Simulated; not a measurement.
One change: `O[SiH](F)C[SiH3]` becomes `F[SiH2]C[SiH3]`.

PBE0-D4/def2-TZVP geometries, multiplicity 1. Each molecule was computed in one conformer, which needn't be the lowest.

| property | `O[SiH](F)C[SiH3]` |
| --- | --- |
| HOMO energy (B3LYP/def2-TZVPP) / eV | -8.53 |
| HOMO–LUMO gap (B3LYP/def2-TZVPP) / eV | 8.62 |
| HOMO energy (ωB97M-V/def2-TZVPP) / eV | -10.97 |
| HOMO–LUMO gap (ωB97M-V/def2-TZVPP) / eV | 12.82 |
| size of the dipole moment (PBE/def2-TZVPP) / D | 2.25 |
| size of the dipole moment (ωB97M-V/def2-TZVPP) / D | 2.29 |

**Question.** What does the change do to each property? (Best estimate.)

**Answer.** Computed: 
```tsv
property	`F[SiH2]C[SiH3]`	shift
HOMO energy (B3LYP/def2-TZVPP) / eV	-8.69	-0.16
HOMO–LUMO gap (B3LYP/def2-TZVPP) / eV	8.67	0.05
HOMO energy (ωB97M-V/def2-TZVPP) / eV	-11.10	-0.13
HOMO–LUMO gap (ωB97M-V/def2-TZVPP) / eV	12.94	0.12
size of the dipole moment (PBE/def2-TZVPP) / D	1.77	-0.48
size of the dipole moment (ωB97M-V/def2-TZVPP) / D	1.82	-0.47
```

Dipoles are sizes alone; their direction can turn.

B3LYP here is the variant with VWN-RPA as its local correlation; programs differ in this.

Positive LUMOs are unbound, so they and the gaps depend on the basis.

Wall-clock times of runs on species here (11 to 12 atoms): PBE0-D4/def2-TZVPP single point (2 runs), 2.2 to 5.5 s each; wB97M-V/def2-TZVPP single point (2 runs), 9 to 21 s each; PBE0-D4/def2-TZVP relaxation (2 runs), 26 to 72 s each. They ran on 4 threads of Arm Neoverse V1 or Arm Neoverse V2. The hosts were shared, and the program was a development build.
